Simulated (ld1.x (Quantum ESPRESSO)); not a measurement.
**LDA (PZ) PAW dataset for Po, scalar-relativistic all-electron reference.**

ld1.x (Quantum ESPRESSO) 7.5 input, shortened:

```
&input
   title='Po', zed=84., rel=1, dft='PZ', iswitch=3,
   config='[Xe] 4f14 5d10 6s2 6p4'
 /
 &inputp
   pseudotype=3, lpaw=.true., tm=.true., lloc=-1, rcloc=1.35,
   nlcc=.true., new_core_ps=.true., rcore=1.35,
   which_augfun='BG', rmatch_augfun=1.25
 /
6
6S  1  0   2.00   0.00  1.45  1.85  0.0
6S  1  0   0.00   3.15  1.45  1.85  0.0
5P  2  1   6.00   0.00  1.20  1.45  0.0
6P  3  1   4.00   0.00  1.20  1.45  0.0
5D  3  2  10.00   0.00  1.85  2.05  0.0
5D  3  2   0.00  -1.45  1.85  2.05  0.0
 &test
   configts(1)='5p6 5d10 6s2 6p4'
 /
```

All-electron outer shells of the reference configuration (LDA (PZ), scalar-relativistic, ld1.x):

| shell | level (eV) | outermost node (bohr) | outermost maximum (bohr) |
| --- | --- | --- | --- |
| 4f | -173.49 | – | 0.34 |
| 5s | -172.13 | 0.43 | 0.76 |
| 5p | -106.27 | 0.47 | 0.83 |
| 5d | -33.33 | 0.50 | 0.99 |
| 6s | -17.20 | 0.96 | 1.79 |
| 6p | -5.82 | 1.11 | 2.30 |

What the tests gave:

- Ghost test: ghost state, extra bound levels that the all-electron valence spectrum of the same l lacks: s at -228.4 eV (p, d not tested); a true bound ghost makes a file unfit for plane-wave use (spherical-Bessel basis up to 400 Ry, 20 bohr box)
- Configuration tests: test run stopped at test 4 of 9 (negative rho)
- Lowest eigenvalue of the overlap operator: -12.48 (d channel); it is negative, so in a basis up to 400 Ry S is not positive definite and the file is unfit for use

Note: ghost state, extra bound levels that the all-electron valence spectrum of the same l lacks: s at -228.4 eV (p, d not tested). A true bound ghost makes a file unfit for plane-wave use. Its overlap operator is not positive definite in a basis up to 400 Ry (lowest eigenvalue p -0.02, d -12.48), so the file is unfit for use: the generalised eigenproblem breaks down once the basis is large enough, and its test numbers describe a broken file.

Generation and tests took about 2.8 s on one core of a shared server CPU.
